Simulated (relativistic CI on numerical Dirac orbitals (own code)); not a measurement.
## One change at a time: Ts¹¹²⁺

Base calculation: Dirac-Coulomb-Breit CI, KLI orbitals optimised for each configuration, model QED, unscaled Slater integrals.

CI space (outside the closed core 1s2): 2s2.2p, 2s.2p2, 2p3, 2s2.3s, 2s2.3p, 2s2.3d, 2p2.3s, 2s.2p.3s, 2p2.3p, 2s2.4s, 2p2.3d, 2s2.4p, 2s.2p.3p, 2s2.4d, 2s2.4f, 2s.2p.3d. Levels of other configurations are missing.

The lowest level and the first level of each name with at least 55 % of one term (blank where a level has no safe partner in the second run):

```csv
Level,Base (eV),Shift (eV)
2s2.2p 2P°_1/2,0.0,0.0
2s2.2p 2P°_3/2,14782.4,-14782.4
2s.2p2 4P_3/2,15007.2,-14819.6
2s.2p2 2D_5/2,15034.8,
2s.2p2 2D_3/2,15205.6,-14860.4
2s.2p2 2P_1/2,15213.5,
2s.2p2 4P_5/2,29844.3,
2s.2p2 2S_1/2,30068.9,
2s.2p2 2P_3/2,30073.2,-29609.4
2p3 4S°_3/2,30314.7,
2p3 2D°_5/2,30321.2,-29624.9
2p3 2P°_1/2,30452.3,-29667.8
2s2.3s 2S_1/2,35612.3,-11058.7
2s2.3p 2P°_1/2,35731.8,-11070.9
2s.2p.3s 4P°_1/2,35823.2,-11069.7
2s.2p.3s 4P°_3/2,35845.8,-11092.3
2s.2p.3p 4D_1/2,35908.6,
2s.2p.3s 2P°_1/2,35953.1,-11144.5
2s2.3p 2P°_3/2,40106.3,-15445.5
2s2.3d 2D_3/2,40189.0,-15421.0
2s.2p.3d 4F°_3/2,40383.9,-15447.5
2s2.3d 2D_5/2,41032.0,-16264.0
```

At this charge energies of transitions that change n are usually good to better than 1 %, and those within a shell (Δn = 0) to a few per cent.

Question: One thing was changed in a second run, which moved the levels as shown. Which?
A. QED terms removed
B. non-relativistic limit
C. configuration mixing switched off
D. Breit term removed

Answer: B. Non-relativistic limit. Without relativity the fine structure collapses and s electrons lose their extra binding.

LS names give the leading component of a level, which can be under half, so a name can repeat, a term be missing and a line seem to break the LS rules.

Cost: of two timed runs behind this, the shorter needed 0.14 s of wall time and the longer 0.39 s, on one thread (processor not recorded).
